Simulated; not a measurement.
No, configuration [Rn] 5f14 7s2. All-electron calculation, Dirac Kohn-Sham, PBE, spin-unpolarised, spherical densities, point nucleus. Program: a radial shooting solver on a logarithmic mesh with Libxc functionals.

Spin-orbit splittings of the eigenvalues, e(l+1/2) - e(l-1/2), with zeta = 2 splitting/(2l+1) and mean radii in bohr:

shell,occ.,splitting (eV),zeta (eV),<r> j=l-1/2,<r> j=l+1/2
2p,6,6500,4333,0.03802,0.04974
3p,6,1538,1025,0.1168,0.1377
3d,10,290.0,116.0,0.1180,0.1240
4p,6,421.3,280.8,0.2665,0.3060
4d,10,73.67,29.47,0.2991,0.3103
4f,14,20.71,5.916,0.2921,0.2974
5p,6,110.9,73.92,0.5611,0.6439
5d,10,16.22,6.486,0.7008,0.7289
5f,14,2.329,0.6654,1.039,1.088
6p,6,16.50,11.00,1.349,1.656

The calculation behind this needed 0.39 s on one thread (processor not recorded).
